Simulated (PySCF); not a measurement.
C4H6BFO, SMILES FB1C(CCC1)=O.

Coordinates come from a B3LYP-D3(BJ)/def2-SVP optimisation. The structure was generated by enumeration, and PubChem lists no compound with its InChIKey, so it may never have been made. The values are those of a single conformer.

Vertical ionisation energy (IE) and electron affinity (EA) in eV. Rows of orbital energies are one-electron estimates. Where ΔSCF, EOM or ADC give a negative EA the extra electron is unbound and the value depends on the basis.

```tsv
level	IE	EA
−ε(HOMO), −ε(LUMO), ωB97X/def2-TZVP (PySCF)	?	?
−ε(HOMO), −ε(LUMO), PBE/def2-TZVP (PySCF)	5.22	3.36
```

### Question
Some entries are withheld; supply them. (Estimate from the structure and the level; the computed values follow.)

### Answer

- −ε(HOMO), −ε(LUMO), ωB97X/def2-TZVP (PySCF), IE: 9.16
- −ε(HOMO), −ε(LUMO), ωB97X/def2-TZVP (PySCF), EA: 0.05
